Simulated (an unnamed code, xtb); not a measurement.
One start, two levels: [Cl4HSi2]+ (intended: bonds 4 Cl–Si, 1 H–Si, 1 Si–Si), reference geometry (rough xTB geometry).

```xyz
7

Cl     1.6858     1.1374    -2.0371
Si     0.1166     0.9546    -0.8733
Cl    -1.2320     2.3685    -1.0474
Si    -0.0810    -0.8948     0.6717
Cl     1.2702    -0.6235     2.1022
Cl    -1.9544    -0.8780     1.3410
H      0.1950    -2.0641    -0.1570
```
Charge +1, spin multiplicity 1.

With GFN2-xTB (xtb) the first stationary point (very flat minimum (lowest mode 2 cm⁻¹; its symmetry is not resolved)) lies 0.04 kJ/mol below the start; the intended bonds are there; point group C1.

Q: What does PBE0/def2-TZVP, restricted as run in the unnamed code give from the same start?

A: The same connectivity: the first stationary point (very flat minimum (lowest mode 6 cm⁻¹; its symmetry is not resolved)) lies 4.14 kJ/mol below the start; the intended bonds are there; point group C1.
Bonds (Å): Cl1–Si2 1.974, Si2–Cl3 1.972, Si2–Si4 2.400, Si4–Cl5 2.009, Si4–Cl6 2.002, Si4–H7 1.471; angles (°): Cl1–Si2–Cl3 115.3, Cl1–Si2–Si4 123.6, Cl3–Si2–Si4 121.0, Si2–Si4–Cl5 100.8, Si2–Si4–Cl6 104.2, Si2–Si4–H7 107.1, Cl5–Si4–Cl6 115.0, Cl5–Si4–H7 113.7, Cl6–Si4–H7 114.2.  Bonds are judged by distance (1.2 times the sum of covalent radii, 1.32 for bridging hydrogen, 1.5 where pieces are held stiffly; atoms across a flat four-ring of two O, N, S or halogen bridges, and doubly bridged s-block atoms, are not joined).
